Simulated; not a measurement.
All-electron atom: neutral darmstadtium in [Rn] 5f14 6d9 7s1 (a chosen configuration; the ground configuration is not known). Calculated with a radial shooting solver on a logarithmic mesh with Libxc functionals: scalar-relativistic Kohn-Sham, PBE, spin-polarised, spherical densities, finite nucleus; open shells are filled with parallel spins first (spin-orbit coupling, left out, can overturn this in heavy ions); Fermi nuclear charge, rms radius 6.05 fm (estimated from 0.836 A^(1/3) + 0.57 fm).

Local quantities along the radius. ELF = 1/(1 + alpha^2) is the electron localisation function; alpha = (tau - tau_W)/tau_unif compares the Pauli kinetic energy density with that of the uniform gas (summed over spins); r v_xc is r times the local exchange-correlation potential of spin up (hartree bohr). tau is taken from the large components.

r (bohr),ELF,alpha,r v_xc
0.001168,1.000,0.02074,-0.2276
0.001609,0.999,0.02840,-0.2646
0.002198,0.998,0.04112,-0.3073
0.003003,0.996,0.06462,-0.3546
0.004102,0.987,0.1126,-0.4029
0.005604,0.953,0.2212,-0.4466
0.007656,0.812,0.4819,-0.4803
0.01046,0.493,1.014,-0.5033
0.0144,0.334,1.411,-0.5345
0.01968,0.503,0.9938,-0.6486
0.02688,0.729,0.6091,-0.7985
0.03673,0.703,0.6495,-0.8819
0.05018,0.406,1.209,-0.8836
0.06855,0.439,1.130,-1.001
0.09365,0.693,0.6663,-1.224
0.129,0.470,1.061,-1.208
0.1762,0.422,1.170,-1.288
0.2407,0.705,0.6466,-1.535
0.3288,0.403,1.217,-1.337
0.4492,0.461,1.081,-1.380
0.6137,0.631,0.7644,-1.526
0.8384,0.450,1.105,-1.375
1.155,0.513,0.9751,-1.296
1.577,0.515,0.9712,-1.207
2.155,0.418,1.180,-1.083
2.944,0.302,1.519,-0.8926
4.022,0.115,2.779,-0.6177
5.495,0.014,8.409,-0.4564
7.507,0.000,47.62,-0.2365

On this mesh the ELF has minima near r = 0.014, 0.059, 0.15, 0.39, 0.84 bohr, which separate the shells, and maxima near 0.031 (0.75), 0.094 (0.69), 0.24 (0.71), 0.53 (0.64), 1.3 (0.54).

The calculation behind this took 0.51 s of wall time on one thread (processor not recorded).
